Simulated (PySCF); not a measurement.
Structure problem from calculated spectra and properties.

Formula: C4H12AlN.

| Property | Result |
| --- | --- |
| Rotational structure | rotational constants A, B, C: 5.778, 1.404, 1.396 GHz [PBE0-D3(BJ)/def2-SVP] |
| XPS | C1s 288.8, C1s 289.7 (×2), C1s 289.8, N1s 407.7, Al1s 1565.1 eV [ΔSCF SCAN, pcX-2 on the ionised atom, pcseg-1 elsewhere, spin-free X2C] |
| Triplet | lowest triplet excitation (Tamm–Dancoff): 5.69 eV [TDA wB97X-D/def2-SVPD] |
| Polarisability | 87.7 au [wB97X-D/def2-SVPD] |
| 1H NMR | chemical shifts (computed TMS as zero) by class: 4.17 (2 H), 2.45 (2 H), 2.09 (2 H), 1.89 (1 H), 1.83 (1 H), 1.64 (3 H), 0.50 (1 H) ppm [GIAO KT3/pcSseg-1] |
| 13C NMR | chemical shifts (computed TMS as zero) by class: 33.1 (2 C), 29.5 (1 C), 22.9 (1 C) ppm [GIAO KT3/pcSseg-1] |
| Valence photoelectron | vertical ionisation energy: 8.46 eV [ΔSCF wB97X-D/def2-SVPD] |

The electronic properties come from PySCF, for the isolated species, density fitting. Levels stand in brackets. Isolated species at its PBE0-D3(BJ)/def2-SVP geometry (one conformer only). Each NMR value is the plain mean over a class of atoms that symmetry, rotation or inversion makes alike.

Question: What is the compound? Reason from the data.

Answer: Numbering: `[NH3+:1][AlH2-:2][CH:3]1[CH2:4][CH2:5][CH2:6]1`. 4 carbons fall into 3 classes; from least to most shielded: four-membered-ring carbon [C4/C6] (33.1 ppm, 2 C), four-membered-ring carbon [C5] (29.5 ppm), four-membered-ring carbon [C3] (22.9 ppm). Hydrogen classes from least to most shielded: 2 H on an aluminium bonded to C, N and 2 H, Al2 (4.17 ppm), 2 H on 2 four-membered-ring carbons, C4/C6 (2.45 ppm), 2 H on 2 four-membered-ring carbons, C4/C6 (2.09 ppm), 1 H on a four-membered-ring carbon, C5 (1.89 ppm), 1 H on a four-membered-ring carbon, C5 (1.83 ppm), 3 H on a nitrogen bonded to Al and 3 H, N1 (1.64 ppm), 1 H on a four-membered-ring carbon, C3 (0.50 ppm). The core levels belong to: C1s 288.8 eV, four-membered-ring carbon [C3]; C1s 289.7 eV, four-membered-ring carbon [C4/C6]; C1s 289.8 eV, four-membered-ring carbon [C5]; N1s 407.7 eV, nitrogen bonded to Al and 3 H [N1]; Al1s 1565.1 eV, aluminium bonded to C, N and 2 H [Al2]. The first electron is taken from the HOMO, whose largest Löwdin shares are 0.37 on a four-membered-ring carbon, 0.19 on the aluminium bonded to C, N and 2 H and 0.08 on each of 2 atoms of one kind (four-membered-ring carbon). By its constants the optimised geometry is a nearly prolate symmetric top. Structure: `[NH3+][AlH2-][CH]1CCC1`. Computed isomers that give other values at the same levels: `C[N@H+]([AlH3-])C1CC1` (13C chemical shifts (computed TMS as zero) by class: 37.1 (1 C), 34.6 (1 C), 10.0 (1 C), 7.1 (1 C) ppm); `C=CC[N@@H+](C)[AlH3-]` (13C chemical shifts (computed TMS as zero) by class: 128.9 (1 C), 119.3 (1 C), 54.6 (1 C), 34.5 (1 C) ppm); `C/C=C\[CH2][AlH2-][NH3+]` (13C chemical shifts (computed TMS as zero) by class: 135.5 (1 C), 107.2 (1 C), 16.9 (1 C), 14.9 (1 C) ppm). The assignments are read from this structure; whether some other isomer fits the data as well wasn't checked.

Conformer computed: `[NH3+:1][AlH2-:2][CH:3]1[CH2:4][CH2:5][CH2:6]1`: N1–Al2–C3–C4 -132°.

Cost: 7 timed runs behind this (inputs of 18 atoms) took 29 s to 3.4 min of wall time each (median 43 s), on one thread (processor not recorded). For example: KT3/pcSseg-1 NMR shielding (4 runs), 29 to 43 s each; PBE0-D3(BJ)/def2-SVP geometry optimisation, 1.9 min; TDDFT wB97X-D/def2-SVPD, 3.4 min. Each time covers all that its run computed.
